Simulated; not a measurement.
Reactions of C2H6ClGa, SMILES `[CH3][GaH][CH2]Cl`.

Computed with an electronic-structure code on PBE0-D4/def2-TZVP structures; ΔE is electronic, products minus reactants. CBS: MP2 limit from def2 TZ/QZ plus the TZ coupled-cluster correction, frozen cores. This one scheme is used for every species. Functionals use def2-TZVPP. For Ga, Se outer-core shells are correlated without core-valence functions, which leaves a few kJ/mol of doubt a bond. Scalar relativity is left out up to krypton. Each species was taken in one conformer, which may not be the lowest. Close contacts that the SMILES don't draw, and that count in the energies: Cl···Ga 2.74 Å in `[CH3][GaH][CH2]Cl`.

```tsv
reaction	r2SCAN-D4 (kJ/mol)	HF/CBS(def2) (kJ/mol)	ωB97M-V (kJ/mol)	ωB97X-V (kJ/mol)	CCSD(T)/CBS(def2) (kJ/mol)
`[CH3][GaH][CH2]Cl` + NH₃ → `[CH3][GaH][NH2]` + `CCl`	-62	-78	-61	-66	-63
`[CH3][GaH][CH2]Cl` → `C[CH2][GaH][Cl]`	-158	-180	-157	-160	-156
`[CH3][GaH][CH2]Cl` + `OCF` → `[CH3][GaH][O]CF` + `CCl`	-89	-104	-87	-92	-85
`[CH3][GaH][CH2]Cl` + NH₃ → `[NH2][GaH][CH2]Cl` + CH₄	-63	-72	-60	-64	-62
`[CH3][GaH][CH2]Cl` + H₂Se → `Cl[CH2][GaH][SeH]` + CH₄	-131	-136	-124	-125	-127
```

Largest T1 diagnostic: 0.013, for `[CH3][GaH][O]CF`.

Wall times of runs on species here (3 to 11 atoms): PBE0-D4/def2-TZVPP single point (11 runs), 0.25 to 3.9 s each; CCSD(T)/def2-TZVPP single point (11 runs), 0.55 s to 5.2 min each. They ran on 2 to 4 threads of various AMD EPYC, Arm Neoverse and Intel Xeon processors (where recorded). Some hosts were shared, so the times are rough. The program was a development build.
